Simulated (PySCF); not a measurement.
PySCF input file for C2H9ClOSi2, SMILES CCO[SiH2][SiH2]Cl, r2SCAN/def2-TZVP. Geometry: B3LYP-D3(BJ)/def2-SVP. The structure was generated by enumeration, and PubChem lists no compound with its InChIKey, so it may never have been made. One conformer was computed; it need not be the lowest.

```python
import numpy as np
from pyscf import gto, scf, dft, lo
from pyscf.data import radii
from pyscf.prop.polarizability import rks as pol

mol = gto.M(
    atom='''
    C     0.63168567    4.02480462    0.00000000
    C    -0.46903990    2.98179211   -0.00000000
    O     0.11213978    1.68593422    0.00000000
    Si   -0.74823575    0.25408341    0.00000000
    Si    0.85034731   -1.45551566   -0.00000000
    Cl   -0.23490210   -3.24801503    0.00000000
    H     1.26767610    3.91143658   -0.89142881
    H     0.20471397    5.04016405    0.00000001
    H     1.26767610    3.91143657    0.89142881
    H    -1.11622820    3.10656953   -0.89021876
    H    -1.11622821    3.10656953    0.89021875
    H    -1.62375498    0.14477079   -1.20834878
    H    -1.62375499    0.14477079    1.20834877
    H     1.71534056   -1.42823246    1.21201514
    H     1.71534055   -1.42823246   -1.21201514
    ''',
    basis='def2-TZVP',
    charge=0,
    spin=0,
    symmetry=True,
    max_memory=1600,
    verbose=4,
)
mf = dft.RKS(mol, xc='r2scan').density_fit(auxbasis='def2-universal-jkfit')
mf.grids.level = 4
mf.conv_tol = 1e-10
mf.max_cycle = 100
mf.kernel()
mf.analyze()

# [left out here: the lines that compute and print the populations, bond orders and multipoles]
```

Output:

```
PySCF version 2.14.0

[INPUT] verbose = 4
[INPUT] num. atoms = 15
[INPUT] num. electrons = 74
[INPUT] charge = 0
[INPUT] spin (= nelec alpha-beta = 2S) = 0
[INPUT] symmetry True subgroup None
[INPUT] Mole.unit = angstrom
[INPUT] Symbol           X                Y                Z      unit          X                Y                Z       unit  Magmom
[INPUT]  1 C      0.631685670000   4.024804620000   0.000000000000 AA    1.193712913112   7.605778436684   0.000000000000 Bohr   0.0
[INPUT]  2 C     -0.469039900000   2.981792110000   0.000000000000 AA   -0.886356952493   5.634770448289   0.000000000000 Bohr   0.0
[INPUT]  3 O      0.112139780000   1.685934220000   0.000000000000 AA    0.211913471869   3.185953939832   0.000000000000 Bohr   0.0
[INPUT]  4 Si    -0.748235750000   0.254083410000   0.000000000000 AA   -1.413960644109   0.480148057696   0.000000000000 Bohr   0.0
[INPUT]  5 Si     0.850347310000  -1.455515660000   0.000000000000 AA    1.606923526661  -2.750525967416   0.000000000000 Bohr   0.0
[INPUT]  6 Cl    -0.234902100000  -3.248015030000   0.000000000000 AA   -0.443900635085  -6.137858855171   0.000000000000 Bohr   0.0
[INPUT]  7 H      1.267676100000   3.911436580000  -0.891428810000 AA    2.395560643657   7.391543889805  -1.684556310447 Bohr   0.0
[INPUT]  8 H      0.204713970000   5.040164050000   0.000000010000 AA    0.386853337172   9.524529677379   0.000000018897 Bohr   0.0
[INPUT]  9 H      1.267676100000   3.911436570000   0.891428810000 AA    2.395560643657   7.391543870908   1.684556310447 Bohr   0.0
[INPUT] 10 H     -1.116228200000   3.106569530000  -0.890218760000 AA   -2.109365590516   5.870565598619  -1.682269647350 Bohr   0.0
[INPUT] 11 H     -1.116228210000   3.106569530000   0.890218750000 AA   -2.109365609413   5.870565598619   1.682269628453 Bohr   0.0
[INPUT] 12 H     -1.623754980000   0.144770790000  -1.208348780000 AA   -3.068452205599   0.273577143937  -2.283448257152 Bohr   0.0
[...]
pop of  0 C 4pz           0.00038
pop of  0 C 3dxy          0.00142
pop of  0 C 3dyz          0.00010
pop of  0 C 3dz^2         0.00100
pop of  0 C 3dxz          0.00113
pop of  0 C 3dx2-y2       0.00033
pop of  0 C 4dxy          0.00006
pop of  0 C 4dyz          0.00008
pop of  0 C 4dz^2         0.00011
pop of  0 C 4dxz          0.00035
pop of  0 C 4dx2-y2       0.00039
pop of  0 C 4f-3          0.00026
pop of  0 C 4f-2          0.00002
pop of  0 C 4f-1          0.00009
pop of  0 C 4f+0          0.00001
pop of  0 C 4f+1          0.00129
pop of  0 C 4f+2          0.00010
pop of  0 C 4f+3          0.00056
pop of  1 C 1s            1.99991
pop of  1 C 2s            1.00196
pop of  1 C 3s            0.00308
pop of  1 C 4s            0.00072
pop of  1 C 5s            0.00007
pop of  1 C 2px           1.02156
pop of  1 C 2py           0.79927
pop of  1 C 2pz           1.12257
pop of  1 C 3px           0.00387
pop of  1 C 3py           0.00348
pop of  1 C 3pz           0.00357
pop of  1 C 4px           0.00055
pop of  1 C 4py           0.00059
pop of  1 C 4pz           0.00046
pop of  1 C 3dxy          0.00243
pop of  1 C 3dyz          0.00244
pop of  1 C 3dz^2         0.00126
pop of  1 C 3dxz          0.00179
pop of  1 C 3dx2-y2       0.00153
pop of  1 C 4dxy          0.00031
pop of  1 C 4dyz          0.00005
pop of  1 C 4dz^2         0.00011
pop of  1 C 4dxz          0.00025
pop of  1 C 4dx2-y2       0.00021
pop of  1 C 4f-3          0.00024
pop of  1 C 4f-2          0.00003
pop of  1 C 4f-1          0.00014
pop of  1 C 4f+0          0.00004
pop of  1 C 4f+1          0.00117
pop of  1 C 4f+2          0.00004
pop of  1 C 4f+3          0.00043
pop of  2 O 1s            1.99995
pop of  2 O 2s            1.63311
pop of  2 O 3s            0.00321
pop of  2 O 4s            0.00075
pop of  2 O 5s            0.00008
pop of  2 O 2px           1.74201
pop of  2 O 2py           1.35625
pop of  2 O 2pz           1.85908
pop of  2 O 3px           0.00518
pop of  2 O 3py           0.00236
pop of  2 O 3pz           0.00711
pop of  2 O 4px           0.00099
pop of  2 O 4py           0.00082
pop of  2 O 4pz           0.00051
pop of  2 O 3dxy          0.00342
pop of  2 O 3dyz          0.00024
pop of  2 O 3dz^2         0.00205
pop of  2 O 3dxz          0.00158
pop of  2 O 3dx2-y2       0.00153
pop of  2 O 4dxy          0.00034
pop of  2 O 4dyz          0.00014
pop of  2 O 4dz^2         0.00028
pop of  2 O 4dxz          0.00014
pop of  2 O 4dx2-y2       0.00016
pop of  2 O 4f-3          0.00013
pop of  2 O 4f-2          0.00001
pop of  2 O 4f-1          0.00022
pop of  2 O 4f+0          0.00016
pop of  2 O 4f+1          0.00009
pop of  2 O 4f+2          0.00009
pop of  2 O 4f+3          0.00030
pop of  3 Si 1s           1.99998
pop of  3 Si 2s           1.99976
pop of  3 Si 3s           1.05108
pop of  3 Si 4s           0.00409
pop of  3 Si 5s           0.00023
pop of  3 Si 2px          1.99989
pop of  3 Si 2py          1.99989
pop of  3 Si 2pz          1.99990
pop of  3 Si 3px          0.78825
pop of  3 Si 3py          0.57037
pop of  3 Si 3pz          0.86322
pop of  3 Si 4px          0.00985
pop of  3 Si 4py          0.00790
pop of  3 Si 4pz          0.00930
pop of  3 Si 5px          0.00075
pop of  3 Si 5py          0.00114
pop of  3 Si 5pz          0.00035
pop of  3 Si 6px          0.00005
pop of  3 Si 6py          0.00009
pop of  3 Si 6pz          0.00004
pop of  3 Si 3dxy         0.01432
pop of  3 Si 3dyz         0.01021
pop of  3 Si 3dz^2        0.00577
pop of  3 Si 3dxz         0.01085
pop of  3 Si 3dx2-y2      0.00649
pop of  3 Si 4dxy         0.00170
pop of  3 Si 4dyz         0.00082
pop of  3 Si 4dz^2        0.00129
pop of  3 Si 4dxz         0.00310
pop of  3 Si 4dx2-y2      0.00231
pop of  3 Si 4f-3         0.00081
pop of  3 Si 4f-2         0.00036
pop of  3 Si 4f-1         0.00019
pop of  3 Si 4f+0         0.00026
pop of  3 Si 4f+1         0.00153
pop of  3 Si 4f+2         0.00029
pop of  3 Si 4f+3         0.00091
pop of  4 Si 1s           1.99998
pop of  4 Si 2s           1.99977
pop of  4 Si 3s           1.11251
pop of  4 Si 4s           0.00427
pop of  4 Si 5s           0.00016
pop of  4 Si 2px          1.99990
pop of  4 Si 2py          1.99989
pop of  4 Si 2pz          1.99990
pop of  4 Si 3px          0.83004
pop of  4 Si 3py          0.64647
pop of  4 Si 3pz          0.88066
pop of  4 Si 4px          0.01082
pop of  4 Si 4py          0.01301
pop of  4 Si 4pz          0.00985
pop of  4 Si 5px          0.00029
pop of  4 Si 5py          0.00026
pop of  4 Si 5pz          0.00036
pop of  4 Si 6px          0.00002
pop of  4 Si 6py          0.00001
pop of  4 Si 6pz          0.00004
pop of  4 Si 3dxy         0.01271
pop of  4 Si 3dyz         0.00602
pop of  4 Si 3dz^2        0.00750
pop of  4 Si 3dxz         0.00905
pop of  4 Si 3dx2-y2      0.00712
pop of  4 Si 4dxy         0.00129
pop of  4 Si 4dyz         0.00039
pop of  4 Si 4dz^2        0.00111
pop of  4 Si 4dxz         0.00318
pop of  4 Si 4dx2-y2      0.00174
pop of  4 Si 4f-3         0.00067
pop of  4 Si 4f-2         0.00025
pop of  4 Si 4f-1         0.00020
pop of  4 Si 4f+0         0.00030
pop of  4 Si 4f+1         0.00174
pop of  4 Si 4f+2         0.00031
pop of  4 Si 4f+3         0.00118
pop of  5 Cl 1s           1.99999
pop of  5 Cl 2s           1.99978
pop of  5 Cl 3s           1.86740
pop of  5 Cl 4s           0.00101
pop of  5 Cl 5s           0.00016
pop of  5 Cl 2px          1.99994
pop of  5 Cl 2py          1.99993
pop of  5 Cl 2pz          1.99994
pop of  5 Cl 3px          1.82931
pop of  5 Cl 3py          1.64620
pop of  5 Cl 3pz          1.93606
pop of  5 Cl 4px          0.00241
pop of  5 Cl 4py          0.00209
pop of  5 Cl 4pz          0.00168
pop of  5 Cl 5px          0.00026
pop of  5 Cl 5py          0.00033
pop of  5 Cl 5pz          0.00016
pop of  5 Cl 6px          0.00019
pop of  5 Cl 6py          0.00013
pop of  5 Cl 6pz          0.00011
pop of  5 Cl 3dxy         0.00706
pop of  5 Cl 3dyz         0.00247
pop of  5 Cl 3dz^2        0.00287
pop of  5 Cl 3dxz         0.00086
pop of  5 Cl 3dx2-y2      0.00453
pop of  5 Cl 4dxy         0.00033
pop of  5 Cl 4dyz         0.00035
pop of  5 Cl 4dz^2        0.00015
pop of  5 Cl 4dxz         0.00006
pop of  5 Cl 4dx2-y2      0.00043
pop of  5 Cl 4f-3         0.00028
pop of  5 Cl 4f-2         0.00014
pop of  5 Cl 4f-1         0.00025
pop of  5 Cl 4f+0         0.00011
pop of  5 Cl 4f+1         0.00010
pop of  5 Cl 4f+2         0.00006
pop of  5 Cl 4f+3         0.00052
pop of  6 H 1s            0.87269
pop of  6 H 2s            0.00447
pop of  6 H 3s            0.00224
pop of  6 H 2px           0.00030
pop of  6 H 2py           0.00007
pop of  6 H 2pz           0.00042
pop of  7 H 1s            0.87394
pop of  7 H 2s            0.00399
pop of  7 H 3s            0.00210
pop of  7 H 2px           0.00011
pop of  7 H 2py           0.00066
pop of  7 H 2pz           0.00008
pop of  8 H 1s            0.87269
pop of  8 H 2s            0.00447
pop of  8 H 3s            0.00224
pop of  8 H 2px           0.00030
pop of  8 H 2py           0.00007
pop of  8 H 2pz           0.00042
pop of  9 H 1s            0.89710
pop of  9 H 2s            0.00436
pop of  9 H 3s            0.00244
pop of  9 H 2px           0.00035
pop of  9 H 2py           0.00026
pop of  9 H 2pz           0.00063
pop of  10 H 1s           0.89710
pop of  10 H 2s           0.00436
pop of  10 H 3s           0.00244
pop of  10 H 2px          0.00035
pop of  10 H 2py          0.00026
pop of  10 H 2pz          0.00063
pop of  11 H 1s           1.09948
pop of  11 H 2s           0.00389
pop of  11 H 3s           0.00119
pop of  11 H 2px          0.00130
pop of  11 H 2py          0.00018
pop of  11 H 2pz          0.00275
pop of  12 H 1s           1.09948
pop of  12 H 2s           0.00389
pop of  12 H 3s           0.00119
pop of  12 H 2px          0.00130
pop of  12 H 2py          0.00018
pop of  12 H 2pz          0.00275
pop of  13 H 1s           1.06834
pop of  13 H 2s           0.00420
pop of  13 H 3s           0.00070
pop of  13 H 2px          0.00124
pop of  13 H 2py          0.00014
pop of  13 H 2pz          0.00266
pop of  14 H 1s           1.06834
pop of  14 H 2s           0.00420
pop of  14 H 3s           0.00070
pop of  14 H 2px          0.00124
pop of  14 H 2py          0.00014
pop of  14 H 2pz          0.00266
 [note: PySCF takes these on meta-Lowdin orbitals]
 ** Mulliken atomic charges  **
charge of    0C =     -0.34202
charge of    1C =      0.02588
charge of    2O =     -0.62229
charge of    3Si =      0.63267
charge of    4Si =      0.43705
charge of    5Cl =     -0.30766
charge of    6H =      0.11982
charge of    7H =      0.11912
charge of    8H =      0.11982
charge of    9H =      0.09487
charge of   10H =      0.09487
charge of   11H =     -0.10879
charge of   12H =     -0.10879
charge of   13H =     -0.07727
charge of   14H =     -0.07727
Dipole moment(X, Y, Z, Debye): -0.03933,  2.34187,  0.00000
Mulliken charges [-2.919e-01 -1.000e-04 -3.912e-01  3.001e-01  2.994e-01 -2.726e-01
  1.064e-01  1.009e-01  1.064e-01  8.490e-02  8.490e-02 -4.140e-02
 -4.140e-02 -2.230e-02 -2.230e-02] spin [0. 0. 0. 0. 0. 0. 0. 0. 0. 0. 0. 0. 0. 0. 0.]
lowdin charges [-0.3105 -0.3572  0.0514  0.0755 -0.0895  0.1727  0.1222  0.1241  0.1222
  0.118   0.118  -0.0375 -0.0375 -0.036  -0.036 ] spin [0. 0. 0. 0. 0. 0. 0. 0. 0. 0. 0. 0. 0. 0. 0.]
meta_lowdin charges [-0.342   0.0259 -0.6223  0.6327  0.4371 -0.3077  0.1198  0.1191  0.1198
  0.0949  0.0949 -0.1088 -0.1088 -0.0773 -0.0773] spin [0. 0. 0. 0. 0. 0. 0. 0. 0. 0. 0. 0. 0. 0. 0.]
IAO charges [-0.4285 -0.0331 -0.6509  0.7262  0.521  -0.33    0.1497  0.1475  0.1497
  0.1227  0.1227 -0.1411 -0.1411 -0.1073 -0.1073] spin [0. 0. 0. 0. 0. 0. 0. 0. 0. 0. 0. 0. 0. 0. 0.]
bond order C1-C2: Mayer 0.997, Wiberg (Lowdin) 1.335
bond order C1-O3: Mayer -0.025, Wiberg (Lowdin) 0.122
bond order C2-O3: Mayer 0.931, Wiberg (Lowdin) 1.462
bond order C2-Si4: Mayer 0.039, Wiberg (Lowdin) 0.197
bond order O3-Si4: Mayer 1.158, Wiberg (Lowdin) 1.556
bond order Si4-Si5: Mayer 0.930, Wiberg (Lowdin) 1.113
bond order Si5-Cl6: Mayer 1.098, Wiberg (Lowdin) 1.785
bond order C1-H7: Mayer 0.972, Wiberg (Lowdin) 0.904
bond order C1-H8: Mayer 0.965, Wiberg (Lowdin) 0.900
bond order C1-H9: Mayer 0.972, Wiberg (Lowdin) 0.904
bond order C2-H10: Mayer 0.961, Wiberg (Lowdin) 0.877
bond order C2-H11: Mayer 0.961, Wiberg (Lowdin) 0.877
bond order Si4-H12: Mayer 0.915, Wiberg (Lowdin) 0.927
bond order Si4-H13: Mayer 0.915, Wiberg (Lowdin) 0.927
bond order Si5-H14: Mayer 0.923, Wiberg (Lowdin) 0.946
bond order Si5-H15: Mayer 0.923, Wiberg (Lowdin) 0.946
dipole / D [-0.0393  2.3419  0.    ] traceless quadrupole (Buckingham) / D A [[-0.0189 -3.3924  0.    ]
 [-3.3924  0.2516 -0.    ]
 [ 0.     -0.     -0.2327]]
ESP charges [-0.493   0.2313 -0.2531  0.1954  0.0312 -0.1197  0.1375  0.1325  0.1375
  0.026   0.026  -0.0444 -0.0444  0.0186  0.0186]
Isotropic polarizability 96.4387578208
Polarizability anisotropy 36.8326020539
```

The run converged.
